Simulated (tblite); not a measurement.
Parent: `[CH2:1]1[CH2:2][CH2:3][CH2:4][PH:5][CH2:6][CH2:7]1` with C7–C1–C2–C3 -101°, C1–C2–C3–C4 54°, C2–C3–C4–P5 36°, C3–C4–P5–C6 -89°, C6H13P.

Computed geometry: GFN2-xTB, gas phase. One conformer each, not checked by frequencies here.

```json
{"coordinate of the parent": "C1–C2", "value": "1.534 Å"}
{"coordinate of the parent": "C2–C3", "value": "1.528 Å"}
{"coordinate of the parent": "C3–C4", "value": "1.529 Å"}
{"coordinate of the parent": "C4–P5", "value": "1.864 Å"}
{"coordinate of the parent": "P5–C6", "value": "1.865 Å"}
{"coordinate of the parent": "C6–C7", "value": "1.525 Å"}
{"coordinate of the parent": "C1–C7", "value": "1.530 Å"}
{"coordinate of the parent": "C2–C1–C7", "value": "113.0°"}
{"coordinate of the parent": "C1–C2–C3", "value": "114.8°"}
{"coordinate of the parent": "C2–C3–C4", "value": "113.2°"}
{"coordinate of the parent": "C3–C4–P5", "value": "112.3°"}
{"coordinate of the parent": "C4–P5–C6", "value": "97.9°"}
{"coordinate of the parent": "P5–C6–C7", "value": "114.3°"}
{"coordinate of the parent": "C1–C7–C6", "value": "114.1°"}
```

Q: How does the shared frame change in `[N:1]#[C:2][CH2:3][P:4]1[CH2:5][CH2:6][CH2:7][CH2:8][CH2:9][CH2:10]1` with C2–C3–P4–C5 -65°, C3–P4–C5–C6 -174°, P4–C5–C6–C7 60°, C5–C6–C7–C8 -71°, C6–C7–C8–C9 101°, C8H14NP? Atoms pair as C1 = C7, C2 = C8, C3 = C9, C4 = C10, P5 = P4, C6 = C5, C7 = C6 (parent first).

A: 
| parent | relative | value in the relative | change |
| --- | --- | --- | --- |
| C1–C2 | C7–C8 | 1.534 Å | 0.000 |
| C2–C3 | C8–C9 | 1.528 Å | 0.000 |
| C3–C4 | C9–C10 | 1.528 Å | -0.001 |
| C4–P5 | C10–P4 | 1.865 Å | +0.001 |
| P5–C6 | P4–C5 | 1.861 Å | -0.004 |
| C6–C7 | C5–C6 | 1.524 Å | -0.001 |
| C1–C7 | C7–C6 | 1.530 Å | 0.000 |
| C2–C1–C7 | C8–C7–C6 | 113.0° | 0.0 |
| C1–C2–C3 | C7–C8–C9 | 114.8° | 0.0 |
| C2–C3–C4 | C8–C9–C10 | 113.4° | +0.2 |
| C3–C4–P5 | C9–C10–P4 | 112.1° | -0.2 |
| C4–P5–C6 | C10–P4–C5 | 98.0° | +0.1 |
| P5–C6–C7 | P4–C5–C6 | 114.0° | -0.3 |
| C1–C7–C6 | C7–C6–C5 | 114.1° | 0.0 |

Of the parent's bonds, P5–C6 changes most (-0.004 Å). Bonds of the relative outside the shared frame: N1≡C2 1.144, C2–C3 1.431, C3–P4 1.886 Å. Point group C1 → C1.

Of two timed runs behind this (GFN2-xTB geometry optimisation; inputs of 20 to 24 atoms), the shorter took 0.62 s of wall time and the longer 0.86 s, on one thread of Arm Neoverse N1 or Arm Neoverse V2. The hosts were shared with other jobs.
